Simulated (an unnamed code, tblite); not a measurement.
Removing and adding an electron: C6H16Si4, a cluster cut from zinc blende SiC (hydrogen-capped). The state is a singlet with charge 0. Geometry: PBE-D4/def2-SVP. The unnamed code, gas phase; energy differences of separate SCF runs; the oxidised species was run as a doublet alone; the reduced species was run as a doublet alone.

Cartesian coordinates in Å:
```
C 1.2081 1.8003 -0.2206
C 0.0332 0.2431 2.1654
C -1.8136 1.2038 -0.1072
C -0.0333 -0.2430 -2.1655
C -1.2080 -1.8004 0.2204
C 1.8134 -1.2038 0.1075
Si -0.2914 1.6539 0.9358
Si 1.5219 0.1799 -1.1605
Si 0.3251 -1.4062 1.2700
Si -1.5559 -0.4275 -1.0452
H 2.1107 2.0700 0.3705
H 1.0415 2.6267 -0.9459
H 0.9184 0.4899 2.7917
H -0.8316 0.1446 2.8577
H -2.0257 2.0213 -0.8307
H -2.7058 1.1192 0.5512
H -0.2185 0.5529 -2.9198
H 0.1318 -1.1870 -2.7297
H -2.0915 -1.9304 0.8832
H -1.0596 -2.7672 -0.3089
H 2.7249 -0.9783 0.7034
H 2.0063 -2.1620 -0.4228
H -0.5205 2.9547 1.6718
H 2.7191 0.3214 -2.0734
H 0.5806 -2.5122 2.2688
H -2.7797 -0.7638 -1.8672
```

The xTB rows come from tblite. Correlated methods freeze 26 core orbitals. Single mean-field runs in def2-TZVP are fitted with def2-universal-jkfit. HOMO above LUMO, or a gap near zero within one spin, warns that the state may not be the lowest or that an electron is smeared out.

Estimate orbital energies and vertical ionisation energies and electron affinities at: GFN1-xTB; GFN2-xTB; PBE-D4/def2-TZVP; PBE0-D4/def2-TZVP; B2PLYP/def2-TZVP.


```tsv
level	−HOMO (eV)	vertical IE (eV)	−LUMO (eV)	vertical EA (eV)	HOMO–LUMO gap (eV)	IE − EA (eV)	remarks
GFN1-xTB	11.14	13.09	4.87	2.92	6.27	10.17	–
GFN2-xTB	10.21	12.23	4.91	2.77	5.30	9.46	–
PBE-D4/def2-TZVP	6.51	8.69	0.46	-1.16	6.05	9.85	HOMO above zero (-1 doublet), gap within one spin near zero (+1 doublet)
PBE0-D4/def2-TZVP	7.71	9.25	-0.34	-1.46	8.05	10.71	HOMO above zero (-1 doublet)
B2PLYP/def2-TZVP	–	9.49	–	-1.61	–	11.10	–
```

Relaxing the reduced species (PBE-D4/def2-SVP) changes its energy by -0.11 eV at PBE-D4/def2-TZVP, so the adiabatic electron affinity to this nearest minimum is -1.05 eV. At PBE0-D4/def2-TZVP it is -1.34 eV. The highest occupied level of the relaxed charge -1 doublet lies above zero (up to 2.55 eV). By energy differences, losing it releases 1.05 eV (each at its own geometry, to the charge 0 singlet, at PBE-D4/def2-TZVP).     A HOMO above zero means that the electron is unbound at that level or that self-interaction error raises the level; the energy of removing that electron tells which. Raw xTB energy differences between charge states are shifted by several eV; the methods need an empirical correction for them. Sets without diffuse functions give affinities that are too small. A negative affinity means that the extra electron isn't bound; its size then hangs on the basis.

Time and hardware: timed runs behind this (inputs of 26 atoms), on AMD EPYC 7R13. Among them: PBE-D4/def2-TZVP single point in the unnamed code (4 runs), 13 to 19 s each on one NVIDIA H100 GPU, with 2 threads; PBE0-D4/def2-TZVP single point in the unnamed code (3 runs), 14 to 20 s each on one NVIDIA H100 GPU, with 2 threads. The times give a sense of scale, and aren't a controlled comparison. The hosts and some GPUs were shared, and the unnamed code was a development build.
